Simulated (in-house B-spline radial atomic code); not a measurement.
Successive ionisation energies of actinium; each step leads to the configuration of the next row (after the last: [Ar] 3d10 4s2 4p3). NIST's values go from ground level to ground level; the uncertainty of those that are theory runs from under 0.1 % in few-electron ions to several per cent in heavy many-electron ones. Computed with a B-spline radial code for spherical atoms: non-relativistic Hartree-Fock, average of the configuration, point nuclei.

This level leaves out relativity, spin-orbit splitting included, which matters for heavy ions.

```
  ion      configuration  ionisation energy (eV)  tabulated value (eV)  computed minus tabulated (eV)  highest orbital  largest mean radius (bohr)
Ac37+      [Kr] 4d10 4f6                  1616.7                  1610                              7               4f                     0.36305
Ac38+      [Kr] 4d10 4f5                  1685.0                  1680                              5               4f                     0.36133
Ac39+      [Kr] 4d10 4f4                  1754.2                  1750                              4               4f                     0.35961
Ac40+      [Kr] 4d10 4f3                  1824.5                  1820                              5               4f                     0.35789
Ac41+      [Kr] 4d10 4f2                  1895.8                  1900                             -4               4f                     0.35616
Ac42+      [Kr] 4d10 4f1                  1968.2                  1970                             -2               4f                     0.35444
Ac43+          [Kr] 4d10                  2311.0                  2298                             13               4d                     0.35273
Ac44+           [Kr] 4d9                  2378.1                  2362                             16               4d                     0.35129
Ac45+           [Kr] 4d8                  2445.7                  2430                             16               4d                     0.34987
Ac46+           [Kr] 4d7                  2514.0                  2503                             11               4d                     0.34845
Ac47+           [Kr] 4d6                  2582.8                  2572                             11               4d                     0.34705
Ac48+           [Kr] 4d5                  2652.3                  2639                             13               4d                     0.34565
Ac49+           [Kr] 4d4                  2722.4                  2762                            -40               4d                     0.34426
Ac50+           [Kr] 4d3                  2793.0                  2833                            -40               4d                     0.34288
Ac51+           [Kr] 4d2                  2864.3                  2908                            -44               4d                     0.34151
Ac52+           [Kr] 4d1                  2936.1                  2980                            -44               4d                     0.34015
Ac53+  [Ar] 3d10 4s2 4p6                  3206.5                  3264                            -57               4p                      0.3388
Ac54+  [Ar] 3d10 4s2 4p5                  3275.4                  3334                            -59               4p                     0.33764
Ac55+  [Ar] 3d10 4s2 4p4                  3344.7                  3409                            -64               4p                     0.33649
```

Cost: 20 timed runs behind this needed 0.04 to 0.09 s of wall time each (median 0.07 s), on one thread (processor not recorded).
